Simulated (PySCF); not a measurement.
# Substituent effects on heavy-element NMR

GIAO PBE0/pcSseg-1 with x2c-TZVPall-2c (s decontracted) on the heavy atoms, X2C, PBE0-D3(BJ)/def2-SVP geometries, gas phase, PySCF. M is the heaviest atom of each compound, L the lightest kind of atom bonded to it; the spin change is spin–orbit less spin-free X2C; one conformer each, equivalent atoms averaged; a dash stands where the basis or a missing run makes a value unusable.

Known, with spin–orbit coupling:
```csv
compound,M,"σ(M), ppm","δ(M), ppm (reference)",L,"σ(L), ppm","spin change at L, ppm","size of Vzz(M), au","ρ(M) less the first compound's, bohr⁻³"
trans-Pt(CN)2(CNMe)2,Pt,8071,-5684 (PtCl6(2-)),C,71.0,+18.8,5.94,–
```

**Question.** Fill in the table for: trans-PtCl2(CNMe)2; trans-PtH2(CNMe)2.

**Answer.** 
| compound | M | σ(M), ppm | δ(M), ppm (reference) | L | σ(L), ppm | spin change at L, ppm | size of Vzz(M), au | ρ(M) less the first compound's, bohr⁻³ |
| --- | --- | --- | --- | --- | --- | --- | --- | --- |
| trans-PtCl2(CNMe)2 | Pt | 6907 | -4517 (PtCl6(2-)) | C | 43.5 | +14.7 | 3.63 | -14.6 |
| trans-PtH2(CNMe)2 | Pt | 8317 | -5930 (PtCl6(2-)) | H | 28.65 | -2.77 | 7.97 | +4.6 |

Cost: 6 timed runs behind this (inputs of 15 to 17 atoms) took 2.9 to 21 min of wall time each (median 7.6 min), on one thread of Arm Neoverse V1 or Arm Neoverse V2. The hosts were shared with other jobs.
